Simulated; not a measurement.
Program: an electronic-structure code. Geometries: PBE0-D4/def2-TZVP. ΔE: electronic, gas phase. CCSD(T)/CBS is the MP2 limit (def2-TZVPP, def2-QZVPP) plus CCSD(T) − MP2 in def2-TZVPP, frozen cores. For Ge outer-core shells are correlated without core-valence functions, which leaves a few kJ/mol of doubt a bond. Scalar relativity is left out up to krypton. One conformer a species, not always the lowest.

`BOC(O)O` + `O[SiH2][GeH3]` → `BO[SiH2][GeH3]` + `OC(O)O`  (ligand exchange at a B–O bond)

| species | SCS-MP2/def2-QZVPP energy (Eh) |
| --- | --- |
| `BOC(O)O` | -291.27747 |
| `O[SiH2][GeH3]` | -2443.68787 |
| `BO[SiH2][GeH3]` | -2469.09877 |
| `OC(O)O` | -265.86762 |

Q: Work out ΔE.

A: ΔE = (-2469.09877) + (-265.86762) − (-291.27747) − (-2443.68787) = -0.00105 Eh = -0.03 eV. CCSD(T)/CBS gives -0.03 eV.

Largest T1 diagnostic among the species: 0.013.

Wall times of runs on species here: PBE0-D4/def2-TZVP vibrational analysis (2 runs), 61 s to 3.3 min each. They ran on 2 threads of Arm Neoverse V2 (where recorded). Some shared hosts; development build.
